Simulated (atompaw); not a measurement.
## Pseudopotential generation for N (Z = 7): PAW (atompaw), PBE, scalar-relativistic.

atompaw 4.2.0.5 input, output lines left out:

```
N 7
GGA-PBE scalarrelativistic loggrid 1500 logderivrange -4 5 226
2 2 0 0 0 0
2 1 2.75
0 0 0
c
v
v
1
2.25 1.90 2.05 2.15
y
1.95
n
y
-0.35
n
custom polynom vanderbiltortho gaussian
2 1 troulliermartins
2.25
2.25
2.25
2.25
```

All-electron outer shells of the reference configuration (PBE, scalar-relativistic, ld1.x):

```json
{"shell": "1s", "level (eV)": "-388.43", "outermost node (bohr)": "–", "outermost maximum (bohr)": "0.15"}
{"shell": "2s", "level (eV)": "-21.74", "outermost node (bohr)": "0.32", "outermost maximum (bohr)": "1.00"}
{"shell": "2p", "level (eV)": "-10.15", "outermost node (bohr)": "–", "outermost maximum (bohr)": "0.96"}
```

**Question.** Does the generator finish with these settings?

**Answer.** Yes, a potential is produced.

**Question.** Estimate the cutoffs (Ry, on a coarse ladder) from which the occupation-weighted sum of valence levels, in a spherical-Bessel basis at the reference potential, stays within 10 and 1 mRy of its value at 400 Ry.

**Answer.** 12 Ry and 21 Ry.

**Question.** What does a ghost test show?

**Answer.** No extra level below or beside the all-electron valence levels (s, p, d, f tested).

**Question.** Is the overlap operator S = 1 + Σ q|β⟩⟨β| positive definite (Bessel basis up to 400 Ry)?

**Answer.** Yes: its lowest eigenvalue is 0.86 (s channel).

**Question.** Which valence shell sets the plane-wave cutoff?

**Answer.** 2p: its level needs 15 Ry to come within 1 mRy, against 10 Ry for 2s.

Run time: the atompaw run behind this took 0.8 s on one thread (processor not recorded).
